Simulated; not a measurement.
Reactions of C₃H₆OS, SMILES `COCC=S`.

Gas-phase electronic energies from the program, PBE0-D4/def2-TZVP geometries. CBS: MP2 limit from def2 TZ/QZ plus the TZ coupled-cluster correction, frozen cores. This one scheme is used for every species. Functionals use def2-TZVPP. For Ga, Se outer-core shells are correlated without core-valence functions, which leaves a few kJ/mol of doubt a bond. Scalar relativity is left out up to krypton. One conformer a species, not always the lowest.

```tsv
reaction	B2PLYP (kJ/mol)	PBE0-D4 (kJ/mol)
`COCC=S` + H₂O → `OCC=S` + CH₃OH	-1	-6
`COCC=S` + `O[SiH2]O` → `O[SiH2]OC=S` + dimethyl ether	7	7
`COCC=S` + `[NH2][GaH][CH2]F` → `C[CH](F)[GaH][NH2]` + `OCC=S`	-66	-75
`COCC=S` + `CCCCS` → `CCCCSC` + `OCC=S`	-47	-59
`COCC=S` + `O=CO` → `COCOC=O` + `C=S`	36	42
`COCC=S` + `CCS` → `CCSC=S` + dimethyl ether	-27	-30
`COCC=S` + `C[SeH]` → `C[Se]CC=S` + CH₃OH	-47	-52
```

Give the CCSD(T)/CBS values in the same order. (An estimate is asked.)

The calculation gave: 5, 19, -70, -51, 37, -20, -53 kJ/mol.

Largest T1 diagnostic: 0.016, for `C=S`.

Wall-clock times of runs on species here: PBE0-D4/def2-TZVP vibrational analysis (13 runs), 0.8 s to 4.7 min each. They ran on 2 to 4 threads of various AMD EPYC, Arm Neoverse and Intel Xeon processors (where recorded). Some shared hosts; development build.
